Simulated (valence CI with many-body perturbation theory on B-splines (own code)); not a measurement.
Cn⁷⁸⁺: what each term of the Hamiltonian does

Calculated by configuration interaction combined with many-body perturbation theory (CI+MBPT): six valence electrons over a frozen Dirac-Fock core [Ar] 3d10, a basis of 9 s, 9 p, 8 d, 6 f, 3 g, 1 h functions for each j, with the one-electron correlation potential Σ1, the two-electron term Σ2, the three-electron term Σ3, Breit, model QED; selected CI, second order for the rest, scaled by the run's own slope (own B-spline code, finite nucleus).

No measured spectrum was set against this ion. As an estimate, large intervals hold to a few tenths of a per cent, small ones and those within an open d or f shell to about a per cent. Among the levels kept, up to 700 cm⁻¹ of a level comes from second order outside the variational space, and about a tenth of that is noise between levels of different J, which matters for small intervals. The start configuration was taken from a lighter ion of the sequence.

Each rung adds one term. CI alone is the Dirac-Coulomb CI over the frozen core; QED comes last and gives the full result, which names the levels. Energies are above (4s^2 4p1/2^2 4p3/2^2) J=2 on the same rung, in × 10³ cm⁻¹.

Levels are named by their leading jj configuration (3d3/2^4 stands for four electrons in 3d with j = 3/2), which in mixed levels can hold well under half, so a name can repeat and another be missing.

```
                         Level  CI alone     Σ1      Σ2     Σ3   Breit     QED    Full
    (4s^2 4p1/2^2 4p3/2^2) J=0    128.44   0.00   -1.23  -0.44   +2.30   +0.01  129.08
(4s^2 4p1/2^2 4p3/2 4d3/2) J=2    2433.8  -3.89   -3.12  +0.28   -0.94  -16.11  2410.0
(4s^2 4p1/2^2 4p3/2 4d3/2) J=0    2476.3  -3.87   -3.31  +0.29   +1.92  -16.09  2455.3
(4s^2 4p1/2^2 4p3/2 4d3/2) J=1    2494.2  -3.88   -4.29  +0.16   -0.54  -16.13  2469.5
(4s^2 4p1/2^2 4p3/2 4d3/2) J=3    2497.7  -3.88   -3.60  +0.02   -2.78  -16.03  2471.4
(4s^2 4p1/2^2 4p3/2 4d5/2) J=4    3828.4  -1.43   -3.34  +0.35  -23.01  -13.41  3787.6
(4s^2 4p1/2^2 4p3/2 4d5/2) J=2    3904.8  -1.42   -6.57  +0.17  -21.52  -13.47  3862.0
(4s^2 4p1/2^2 4p3/2 4d5/2) J=3    4050.8  -1.43  -11.57  -0.51  -22.33  -13.39  4001.5
(4s^2 4p1/2^2 4p3/2 4d5/2) J=1    4105.4  -1.42   -9.62  -0.80  -19.41  -13.45  4060.7
    (4s^2 4p1/2^2 4d3/2^2) J=2    4916.7  -7.76   -6.78  +0.42   -1.93  -32.20  4868.5
    (4s^2 4p1/2^2 4d3/2^2) J=0    5054.4  -7.73   -8.02  -0.02   +1.49  -32.18  5007.9
(4s^2 4p1/2^2 4d3/2 4d5/2) J=3    6356.7  -4.97   -9.08  +0.23  -23.90  -28.14  6290.9
(4s^2 4p1/2^2 4d3/2 4d5/2) J=4    6377.3  -4.53   -7.29  +0.11  -26.90  -26.29  6312.4
(4s^2 4p1/2^2 4d3/2 4d5/2) J=2    6420.1  -5.02  -10.52  +0.08  -23.13  -28.44  6353.1
(4s^2 4p1/2^2 4d3/2 4d5/2) J=1    6464.9  -5.29  -12.32  +0.09  -19.62  -29.55  6398.1
(4s^2 4p1/2^2 4p3/2 4f5/2) J=3    6575.6  -2.79  -10.24  -3.23  -29.76  -18.41  6511.2
(4s^2 4p1/2^2 4p3/2 4f5/2) J=2    6615.6  -2.68   -9.84  -3.44  -29.52  -18.04  6552.1
(4s^2 4p1/2^2 4p3/2 4f5/2) J=1    6637.7  -2.44   -9.01  -3.68  -27.95  -17.14  6577.5
(4s^2 4p1/2^2 4p3/2 4f5/2) J=4    6718.2  -3.07  -13.14  -3.90  -32.43  -19.92  6645.7
(4s^2 4p1/2^2 4p3/2 4f7/2) J=5    7055.5  -0.57   -7.40  -3.85  -46.15  -15.61  6981.9
(4s^2 4p1/2^2 4p3/2 4f7/2) J=3    7057.8  -0.60   -7.77  -3.85  -43.64  -15.69  6986.3
(4s^2 4p1/2^2 4p3/2 4f7/2) J=4    7074.1  -0.80   -7.58  -4.12  -43.68  -16.15  7001.8
(4s^2 4p1/2^2 4p3/2 4f7/2) J=2    7170.3  -0.63   -8.52  -4.68  -41.18  -15.74  7099.5
      (4s^2 4p1/2 4p3/2^3) J=1    7640.6  +7.37   +7.51  +0.09  -80.49   -0.04  7575.1
      (4s^2 4p1/2 4p3/2^3) J=2    7702.3  +7.34   +6.78  -0.27  -82.06   -0.10  7634.0
    (4s^2 4p1/2^2 4d5/2^2) J=4    7923.3  -2.79  -17.11  -0.60  -44.97  -26.62  7831.2
    (4s^2 4p1/2^2 4d5/2^2) J=2    7956.2  -2.81  -16.66  -0.42  -42.02  -26.76  7867.6
    (4s^2 4p1/2^2 4d5/2^2) J=0    8077.7  -2.81  -17.09  -0.63  -38.35  -26.87  7991.9
(4s^2 4p1/2^2 4d3/2 4f5/2) J=4    8945.5  -6.33   -8.09  -2.65  -33.54  -33.15  8861.7
(4s^2 4p1/2^2 4d3/2 4f5/2) J=2    8999.0  -6.33  -10.67  -2.94  -30.72  -33.19  8915.1
(4s^2 4p1/2^2 4d3/2 4f5/2) J=3    9109.4  -6.32  -13.98  -4.20  -31.75  -33.23  9019.9
```

The middle columns are the shifts that each term adds.

Problem. How does the ionisation energy move along the ladder, and which term matters most?

Solution. CI alone 6505.0, + Σ1 6506.8, + Σ2 6507.9, + Σ3 6507.1, + Breit 6500.3, + QED 6498.7 eV. The largest step is Breit, -6.8 eV.

The run behind this took 9.9 min of wall time on one thread of Intel Xeon at 2.3 GHz. The host was shared with other jobs, which can slow a run.
